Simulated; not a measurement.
The same path of F4H4NSTa (11 atoms, charge 0, multiplicity 1) was run twice with different band settings. Lost on the way: S9–H11. Made: N2–H11.

Theory: RKS PBE-D4/def2-SVP.

Relaxed end points:

```xyz
11
Properties=species:S:1:pos:R:3
Ta 0.121 0.018 0.164
N 2.094 0.385 0.082
H 2.653 0.752 0.860
H 2.708 0.139 -0.702
F 0.279 0.441 2.010
F 0.412 -0.921 -1.472
F -0.646 1.609 -0.481
F -1.514 -0.964 0.448
S 0.851 -2.551 1.227
H 0.672 -3.203 0.044
H 2.200 -2.483 1.043
```

```xyz
11
Properties=species:S:1:pos:R:3
Ta -0.064 -0.448 0.317
N 2.265 -0.082 0.257
H 2.533 0.738 0.818
H 2.600 0.083 -0.703
F 0.195 0.126 2.109
F 0.306 -1.158 -1.412
F 0.097 1.351 -0.326
F -1.942 -0.541 0.258
S 0.543 -2.648 1.235
H 0.523 -3.304 0.041
H 2.775 -0.896 0.630
```

Common settings: movable images 5; climbing image yes; optimiser quadratic models (default); start path through a guess of the saddle point; force threshold 0.03 eV/Å; iteration limit 60; end points relaxed.

| run | spring |
| --- | --- |
| 1 | 5.0 eV/Å² |
| 2 | 2.0 to 10.0 eV/Å², energy-weighted |

What does each run give, and how far can it be trusted?

Run 1: converged after 20 iterations, highest image 0.246 eV above the first end. A vibrational analysis at the climbing image gives one clearly imaginary mode, 696i cm⁻¹: a first-order saddle point.
Run 2: converged after 18 iterations, highest image 0.246 eV above the first end. Another band between the same ends (5 images) ends at a top of the same energy, where a vibrational analysis finds 1 clearly imaginary mode.
The orbitals stay closed-shell, which can raise the energy where a bond breaks towards radicals; this wasn't checked here.

Wall-clock times: PBE-D4/def2-SVP relaxation (2 runs, 11 atoms), 21 to 27 s each; PBE-D4/def2-SVP vibrational analysis, 75 s; PBE-D4/def2-SVP path search (2 runs, 11 atoms), 2.7 to 3 min each. They ran on 4 threads of Arm Neoverse V2. Launch command: `dft run input.yaml --threads 4 --pin off --max-ram 5120MiB --backend cpu --events-out ev --progress --plain --runs-dir out`. This isn't a like-for-like benchmark. The hosts were shared, so the times are rough. The program was a development build.
